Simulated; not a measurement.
An input meant for K₄H₃⁺ (charge 1, singlet).

```yaml
crystal:
  periodic: [false, false, false]
  atoms:
    - {symbol: K, position_ang: [-0.485976, -1.302359, 1.334393]}
    - {symbol: K, position_ang: [-1.122775, 1.412998, -0.295179]}
    - {symbol: K, position_ang: [0.625873, -0.703939, -1.653296]}
    - {symbol: K, position_ang: [0.906145, 0.600604, 0.518770]}
    - {symbol: H, position_ang: [0.150642, 0.710756, -0.954575]}
    - {symbol: H, position_ang: [0.625023, -1.190876, 0.085018]}
    - {symbol: H, position_ang: [-0.609528, 0.404297, 1.109796]}
basis:
  gaussian: {orbitals: def2-TZVP, fitting: {mean_field: def2-universal-jkfit}}
total_charge: 1
hamiltonian: {xc: {name: r2SCANh}, dispersion: d3bjatm}
scf: {omitted_lower_state_checks: [starts]}
```

```sh
$ dft run in.yaml --threads 4 --pin off --events-out ev --progress --plain --max-ram 3916MiB
```

Shortened log:

```
Functional definition: r2SCANh
694 factors; integrals over basis functions are off by at most 4.0e-1 eV
mean field evaluation 1: about -65312.4431 eV, gradient 7.1e1 eV
mean field evaluation 2: about -65270.1681 eV, gradient 1.3e2 eV
mean field evaluation 4: about -65325.2786 eV, gradient 4.4e0 eV
mean field evaluation 8: about -65325.3163 eV, gradient 8.1e-2 eV
mean field -65325.31632845 eV, -2400.6610959807 hartree, gradient 6.4e-5 eV, S^2 0.000000; 0 other end points of the search recorded, 0 dependent functions left out
reference -65325.31634092 eV, -2400.6610964389 hartree; 39, 39 occupied and 111, 111 virtual orbitals, 694 factors
Total energy: -65325.37952686 eV, -2400.6634184795 hartree
Checks for a lower state left out: starts
```

In this input the geometry is squeezed to about two thirds of its size. The run converged. The result belongs to that input, not to the species as meant.

Cost: the calculation behind this (7 atoms in its input) took 4.8 s of wall time on 4 threads of Arm Neoverse V2. The host was shared with other jobs. The program was a development build.
